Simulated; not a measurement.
The numbers below are computed, except where a source is named.
Coulomb parameter of the 5f shell of the mendelevium ion Md2+ in the model configuration [Rn] 5f12 6d1, as a second difference U = [E(n + 0.25) + E(n - 0.25) - 2 E(n)] / (0.25)^2 with all orbitals relaxed. "Bare": the charge of the atom changes with n. "Screened": the 6d shell takes up the change at fixed total charge, which measures U(5f,5f) + U(6d,6d) - 2 U(5f,6d). Level of theory: scalar-relativistic Kohn-Sham, r2SCAN, spin-unpolarised, spherical densities, finite nucleus; meta-GGA in the generalised Kohn-Sham scheme; Fermi nuclear charge, rms radius 5.89 fm (estimated from 0.836 A^(1/3) + 0.57 fm) (a radial shooting solver on a logarithmic mesh with Libxc functionals).

| case | configuration | E - E(n) (eV) |
|---|---|---|
| start | [Rn] 5f12 6d1 | 0.000 |
| bare +0.25 | [Rn] 5f12.25 6d1 | -5.855 |
| bare -0.25 | [Rn] 5f11.75 6d1 | 6.784 |
| screened +0.25 | [Rn] 5f12.25 6d0.75 | -2.669 |
| screened -0.25 | [Rn] 5f11.75 6d1.25 | 2.873 |

U(bare) = 14.859 eV, U(screened by 6d) = 3.274 eV, against the Slater integral F0(5f,5f) = 23.918 eV with frozen orbitals.

Cost: 5 timed runs behind this needed 0.13 s of wall time each, on one thread (processor not recorded).
